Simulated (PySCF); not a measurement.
The bridging unit E of a thiophene-heterole dimer is swapped. Isolated molecules, 0 K electronic values unless said otherwise. One relaxed conformer stands for each flexible species; it need not be the lowest. Strings in code marks are SMILES.

Method: PBE-D3(BJ)/def2-TZVP // PBE0-D3(BJ)/def2-SVP (PySCF). All candidates: neutral, multiplicity 1. Excitations are Tamm–Dancoff values on a coarser integration grid. The basis has no diffuse functions, so Rydberg states are missing or too high.

The brightest of the four lowest singlets (TDA) is 3.50 eV and the LUMO comes out as -2.63 eV. The S1 excitation (TDA) is 3.50 eV.

### Question
Name which member has these values.
(A) `C1=[CH][SnH2][C](c2cccs2)=C1` (Sn–C–C–S torsion 0°)
(B) `c1coc(-c2cccs2)c1` (O–C–C–S torsion 180°)
(C) `CB1C=CC=C1c1cccs1` (C–C–C–S torsion 5°)
(D) `O=S1(=O)C=CC=C1c1cccs1` (S–C–C–S torsion 180°)

### Answer
A, `C1=[CH][SnH2][C](c2cccs2)=C1` (Sn–C–C–S torsion 0°). The others give `O=S1(=O)C=CC=C1c1cccs1` (S–C–C–S torsion 180°): 3.28 eV, -3.37 eV, 3.28 eV; `CB1C=CC=C1c1cccs1` (C–C–C–S torsion 5°): 1.95 eV, -3.55 eV, 1.95 eV; `c1coc(-c2cccs2)c1` (O–C–C–S torsion 180°): 4.17 eV, -1.90 eV, 4.17 eV
